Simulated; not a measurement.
Reactions of C2H5BClN (`C=NBCCl`).

Computed with an electronic-structure code on PBE0-D4/def2-TZVP structures; ΔE is electronic, products minus reactants. CCSD(T)/CBS is the MP2 limit (def2-TZVPP, def2-QZVPP) plus CCSD(T) − MP2 in def2-TZVPP, frozen cores. This one scheme is used for every species. def2 core potentials past Kr. For Ge, I, Se, Sn outer-core shells are correlated without core-valence functions, which leaves a few kJ/mol of doubt a bond. Scalar relativity is left out up to krypton. Each species was taken in one conformer, which may not be the lowest. Close contacts that the SMILES don't draw, and that count in the energies: Cl···B 2.17 Å in `C[SiH2]BCCl`; Cl···B 2.14 Å in `S[SiH2]BCCl`.

(1) Order these by ΔE at CCSD(T)/CBS, lowest first. (Best estimate.)
A. `C=NBCCl` + `C[SiH3]` → `C[SiH2]BCCl` + `C=N`
B. `C=NBCCl` + H₂Se → `C=NB[SeH]` + `CCl`
C. `C=NBCCl` + `S[SiH2][SnH3]` → `S[SiH2]BCCl` + `C=[N][SnH3]`
D. `C=NBCCl` + `[OH][GeH2][F]` → `BN=C` + `[OH][GeH]([F])[CH2]Cl`
E. `C=NBCCl` + `[OH][SnH3]` → `OBCCl` + `C=[N][SnH3]`
F. `C=NBCCl` + `[F][GeH2][I]` → `C=NBI` + `[F][GeH2][CH2]Cl`
G. `C=NBCCl` + acetylene → `C#CBN=C` + `CCl`
H. `C=NBCCl` + `O[SiH2][SiH2]Cl` → `ClBCCl` + `C=N[SiH2][SiH2]O`

Largest T1 diagnostic: 0.016, for `BN=C`.

Answers

(1) B (-0.56 eV), G (-0.39 eV), E (-0.17 eV), D (+0.16 eV), F (+0.41 eV), H (+0.84 eV), A (+1.32 eV), C (+1.59 eV).

Wall-clock times of runs on species here (3 to 13 atoms): PBE0-D4/def2-TZVPP single point (23 runs), 0.4 to 5.5 s each; PBE0-D4/def2-TZVP vibrational analysis (18 runs), 4.5 s to 3.9 min each. They ran on 2 to 4 threads of various AMD EPYC, Arm Neoverse and Intel Xeon processors (where recorded). Some hosts were shared, and the program was a development build.
